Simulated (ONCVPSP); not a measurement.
**Plane-wave convergence, ONCV potential for hafnium (Hf)**

* Element: Hf (Z = 72)
* Generator: ONCVPSP 4.0.1
* Type: optimised norm-conserving Vanderbilt (ONCV)
* Functional: LDA (Perdew-Zunger)
* Relativity: scalar-relativistic
* Frozen core: [Kr] 4d10 4f14
* Valence charge: 12
* Reference configuration: 5s2 5p6 5d2 6s1.75 6p0.25
* Partial waves: 5s+6s: rc 1.95 bohr, ncon 3, nbas 6, qcut 5.9 1/bohr, 2 projectors; 5p+6p: rc 2.45 bohr, ncon 4, nbas 8, qcut 7.1 1/bohr, 2 projectors; 5d: rc 2.65 bohr, ncon 5, nbas 9, qcut 5.2 1/bohr, 1 projector; f scattering state at 0.17 Ha: rc 1.95 bohr, ncon 3, nbas 6, qcut 5.1 1/bohr, local
* Local potential: the f channel
* Core correction: Teter function, fcfact 5, rcfact 1.5

**Question.** For each optimised wave give the share of its norm inside rc, the residual kinetic energy above qcut (Ha) and the cutoffs (Ha) for errors of 10, 1, 0.1 and 0.01 mHa per electron.

**Answer.**

| wave | norm inside rc | residual KE | 10 mHa | 1 mHa | 0.1 mHa | 0.01 mHa |
| --- | --- | --- | --- | --- | --- | --- |
| 5s | 0.969 | 5.7e-06 | 4.5 | 11.3 | 14.1 | 17.1 |
| 6s | 0.081 | 7.2e-06 | 3.8 | 10.9 | 14.3 | 17.2 |
| 5p | 0.974 | 2.3e-09 | 8.4 | 11.3 | 13.8 | 16.2 |
| 6p | 0.052 | 5.3e-10 | 5.2 | 8.0 | 10.4 | 12.3 |
| 5d | 0.653 | 1.8e-05 | 7.8 | 10.2 | 12.1 | 16.1 |
| f projector 1 | 0.002 | 9.9e-05 | 0.8 | 5.1 | 13.1 | 40.3 |

The occupied waves need 11 Ha and 14 Ha for 1 and 0.1 mHa. Rows with under 1 % of the norm inside rc give no meaningful cutoff. Note: ghosts flagged at negative energy: s at -74.7 eV; GHOST(+) flagged for p at 41.8 eV, d at 174.4 eV. A true bound ghost makes a file unfit for plane-wave use. 1 of 4 tests not solved or not reliable.

The ONCVPSP run behind this took 4.5 s (wall time) on one thread (processor not recorded).
